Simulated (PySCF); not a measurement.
## Ds¹⁰⁵⁺: ionisation energy

Ds¹⁰⁵⁺ [He] 2s2 2p1 (2P) → Ds¹⁰⁶⁺ [He] 2s2 (1S), as a difference of total energies. Computed with PySCF 2.14 in an uncontracted even-tempered set (17 s from 110 bohr⁻², ratio 2.2; 14 p from 140 bohr⁻², ratio 2.2; 5 d from 510 bohr⁻², ratio 2.4; 5 f from 770 bohr⁻², ratio 2.4; 4 g from 1200 bohr⁻², ratio 2.4), with the spin-free X2C one-electron Hamiltonian (Gaussian nucleus). Correlated levels: nothing frozen; virtual orbitals above 40 to 60 times the deepest correlated orbital energy dropped. The calculations carry no spin-orbit coupling.

```tsv
method	ionisation energy (eV)
UHF	42974.2
PBE	42978.6
PBE0	42977.7
r2SCAN	42985.1
BP86	42983.3
PW91	42981.8
SCS-MP2 (all electrons)	42974.7
```

Q: Estimate what LDA gives.

A: 42955.2 eV, closest to UHF among the rows shown.

Q: Estimate what MP2 (all electrons) gives.

A: 42974.9 eV, closest to SCS-MP2 (all electrons) among the rows shown.

A first-order spin-orbit estimate (lowest level to lowest level, LS coupling) adds 5556.5 eV.

For this ion Breit and QED terms and the two-electron picture change, all absent here, outweigh the differences among the correlated methods.

First order in ζ underestimates the shift of j = l − 1/2 levels at high Z.

For comparison: 50700 ± 600 eV (theoretical estimate listed by NIST; NIST Atomic Spectra Database, ionization energies).
